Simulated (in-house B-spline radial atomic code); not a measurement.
Inner levels of copernicium as electrons are removed. A shift is the extra binding of the orbital against the neutral atom ([Rn] 5f14 6d10 7s2). Computed with a radial B-spline atomic code at the basis-set limit: non-relativistic Hartree-Fock, average of the configuration, point nuclei.

For ions that NIST doesn't list, the configuration is carried over from the isoelectronic series.

This level leaves out relativity, spin-orbit splitting included, which matters for heavy ions.

```csv
ion,configuration,shift of 1s (eV),radius of 1s (bohr),Σ<r²> (bohr²),change of density at nucleus (bohr⁻³)
Cn99+,[Ne] 3s2 3p1,10615,0.013475,0.076831,-1827.63
Cn100+,[Ne] 3s2,10914.3,0.013474,0.060134,-1434.26
Cn101+,[Ne] 3s1,11189.3,0.013474,0.041563,-15672
Cn102+,[He] 2s2 2p6,11465.8,0.013473,0.023169,-30078.4
Cn103+,[He] 2s2 2p5,12143.7,0.013468,0.020433,-29066.3
Cn104+,[He] 2s2 2p4,12825.6,0.013463,0.017738,-28046
Cn105+,[He] 2s2 2p3,?,?,?,?
Cn106+,[He] 2s2 2p2,14201.8,0.013452,0.012471,-25981.4
Cn107+,[He] 2s2 2p1,?,?,?,?
Cn108+,[He] 2s2,15594.2,0.013441,0.0073638,-23884.5
Cn109+,[He] 2s1,16191.2,0.013441,0.0039054,-77371.4
Cn110+,1s2,?,?,?,?
Cn111+,1s1,18691,0.013393,0.00023916,-573340
```

**Question.** Fill in the row of Cn105+.

**Answer.** shift of 1s (eV): 13511.7; radius of 1s (bohr): 0.013457; Σ<r²> (bohr²): 0.015084; change of density at nucleus (bohr⁻³): -27017.8.

**Question.** Fill in the row of Cn107+.

**Answer.** shift of 1s (eV): 14896; radius of 1s (bohr): 0.013447; Σ<r²> (bohr²): 0.0098981; change of density at nucleus (bohr⁻³): -24937.

**Question.** Fill in the row of Cn110+.

**Answer.** shift of 1s (eV): 16790.7; radius of 1s (bohr): 0.013438; Σ<r²> (bohr²): 0.00048174; change of density at nucleus (bohr⁻³): -131457.

Time and hardware: 14 timed runs behind this needed 0.01 to 0.12 s of wall time each (median 0.03 s), on one thread (processor not recorded).
